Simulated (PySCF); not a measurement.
The PySCF input:
```python
from pyscf import gto, scf, cc

mol = gto.M(
    atom='''
O     0.06734955    0.70545160   -0.04079075
O     0.02832837   -0.59600105   -0.02035813
H    -0.76542330   -0.87560443    0.48919096
''',
    basis='6-31g**',
    spin=1,
    verbose=4,
)

mf = scf.UHF(mol)
mf.kernel()

mycc = cc.CCSD(mf)
mycc.kernel()
et = mycc.ccsd_t()
print('E(CCSD(T)) = %.10f' % (mycc.e_tot + et))
```

**Question.** What does this run give for the SCF-reference HOMO energy, SCF-reference Mulliken (on the basis functions themselves) charges in atom order?

**Answer.** 
| Item | Result |
|---|---|
| SCF-reference HOMO energy | -12.86 eV |
| SCF-reference Mulliken (on the basis functions themselves) charges in atom order | O1 -0.08, O2 -0.30, H3 0.38 |

These values belong to the state on which the SCF converged, which isn't shown to be the lowest.
